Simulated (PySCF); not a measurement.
Cluster models of a semiconductor or oxide, Si5H12, surface changed. All species are isolated molecules in the gas phase. One relaxed conformer stands for each flexible species; it need not be the lowest. Strings in code marks are SMILES.

The numbers are results of PBE-D3(BJ)/def2-TZVP // PBE0-D3(BJ)/def2-SVP run with PySCF 2.14.0, not measurements. All candidates: neutral, multiplicity 1. Excitations are Tamm–Dancoff values on a coarser integration grid. The basis has no diffuse functions, so Rydberg states are missing or too high.

```yaml
T1 excitation (TDA): 4.55 eV
HOMO–LUMO gap: 4.80 eV
LUMO: -1.88 eV
```

Task: Which member has these values?
A) `N#C[SiH2][Si]([SiH3])([SiH3])[SiH3]`
B) `C#C[SiH2][Si]([SiH3])([SiH3])[SiH3]`
C) `[SiH3][Si]([SiH3])([SiH3])[SiH2]Br` (Si–Si–Si–Br torsion 59°)
D) `B[SiH2][Si]([SiH3])([SiH3])[SiH3]`

Result: C, `[SiH3][Si]([SiH3])([SiH3])[SiH2]Br` (Si–Si–Si–Br torsion 59°). The others give `N#C[SiH2][Si]([SiH3])([SiH3])[SiH3]`: 5.04 eV, 5.35 eV, -1.89 eV; `C#C[SiH2][Si]([SiH3])([SiH3])[SiH3]`: 4.60 eV, 5.12 eV, -1.49 eV; `B[SiH2][Si]([SiH3])([SiH3])[SiH3]`: 2.79 eV, 3.20 eV, -3.39 eV
